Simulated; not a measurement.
Ionisation ladder of neptunium, from Np45+ to Np50+. Each ion is in the ground configuration listed by NIST, and IE = E(next ion) - E(this ion). All-electron calculation, Dirac Kohn-Sham, PBE, spin-unpolarised, spherical densities, finite nucleus; open shells fill j = l - 1/2 first; Fermi nuclear charge, rms radius 5.7436 fm. Program: a radial shooting solver on a logarithmic mesh with Libxc functionals.

species  configuration  IE, Delta-SCF (eV)  -e(HOMO) (eV)   HOMO
Np45+    [Kr] 4d10 4f2                   ?         2191.5  4f5/2
Np46+    [Kr] 4d10 4f1                   ?         2269.3  4f5/2
Np47+        [Kr] 4d10              2677.1         2641.0  4d5/2
Np48+         [Kr] 4d9              2749.6         2713.2  4d5/2
Np49+         [Kr] 4d8              2822.7         2786.0  4d5/2
Np50+         [Kr] 4d7                   ?         2859.4  4d5/2

Estimate the withheld Delta-SCF values.

Answer. Np45+: 2230.3 eV (NIST 2230); Np46+: 2308.5 eV (NIST 2310); Np50+: 2896.3 eV (NIST 2894).

Beside tabulated values, note that spin-unpolarised runs miss the spin-polarisation part of the exchange energy of open shells.

Cost: 7 timed runs behind this took 0.1 to 5.6 s of wall time each (median 0.14 s), on one thread (processor not recorded).
